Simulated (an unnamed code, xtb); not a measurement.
One start relaxed at several levels (xtb for GFN2-xTB, else the unnamed code in def2-TZVP with def2 ECPs; no orbitals frozen; the unnamed code runs restricted): BaH2, start shape: bent 120.

```xyz
3

Ba    -0.2439    -0.5169    -0.5441
H      0.0137     1.7666    -1.1124
H      0.2301    -1.2498     1.6564
```
Charge 0, spin multiplicity 1.

Bonds are judged by distance (1.2 times the sum of covalent radii, 1.32 for bridging hydrogen, 1.5 where pieces are held stiffly; atoms across a flat four-ring of two O, N, S or halogen bridges, and doubly bridged s-block atoms, are not joined).

| level | first stationary point | lowering from it (kcal/mol) | final structure | point group | Ba–H bonds (Å) | lowest mode (cm⁻¹) | rough cost (core-s, shared machine) |
|---|---|---|---|---|---|---|---|
| GFN2-xTB | minimum | 0.0 | same bonds, bent, 110° | C2v | 2.007 | 496 | - |
| HF | minimum | 0.0 | same bonds, bent, 122° | C2v | 2.340 | 348 | 2 |
| MP2 | minimum | 0.0 | same bonds, bent, 117° | C2v | 2.274 | 362 | 4 |
| CCSD(T) | minimum | 0.0 | same bonds, bent, 116° | C2v | 2.277 | 356 | 20 |

CCSD(T): Frozen orbitals beyond the core potentials: 0.
